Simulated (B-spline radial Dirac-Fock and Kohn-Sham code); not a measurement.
**X-ray lines that fill the 2s vacancy in Cm**

System: neutral curium, [Rn] 5f5 6d3 7s2 (not the ground configuration).

Calculated with an atomic code on a B-spline grid, using independent-particle radiative and Coulomb Auger rates from relativistic LDA hole-state orbitals, with Dirac-Fock energies.

| line | multipole | energy (eV) | rate (s⁻¹) | share (%) |
| --- | --- | --- | --- | --- |
| L1-L3 | E1 | 5562.1 | 3.23e+14 | 6.94 |
| Lβ4 | E1 | 18584.2 | 1.65e+15 | 35.5 |
| Lβ3 | E1 | 19684.1 | 1.29e+15 | 27.7 |
| L1-M4 | E2 | 20304.0 | 8.38e+13 | 1.80 |
| L1-M5 | E2 | 20518.9 | 1.24e+14 | 2.67 |
| Lγ2 | E1 | 23022.1 | 4.51e+14 | 9.71 |
| Lγ3 | E1 | 23317.6 | 4.13e+14 | 8.88 |
| L1-N4 | E2 | 23606.8 | 1.45e+13 | 0.312 |
| L1-N5 | E2 | 23660.3 | 2.34e+13 | 0.503 |
| L1-O2 | E1 | 24217.5 | 1.16e+14 | 2.50 |
| Lγ4 | E1 | 24290.4 | 1.09e+14 | 2.34 |
| L1-O4 | E2 | 24404.1 | 2.87e+12 | 0.0616 |
| L1-O5 | E2 | 24415.2 | 4.69e+12 | 0.101 |
| L1-P2 | E1 | 24506.7 | 2.26e+13 | 0.485 |
| L1-P3 | E1 | 24520.0 | 1.96e+13 | 0.422 |

The listed lines hold 100.0 % of the radiative rate. The radiative width is 3.06 eV in the length form and 3.09 eV in the velocity form; the two differ because the transition energies are not eigenvalue differences of the potential that gave the orbitals.
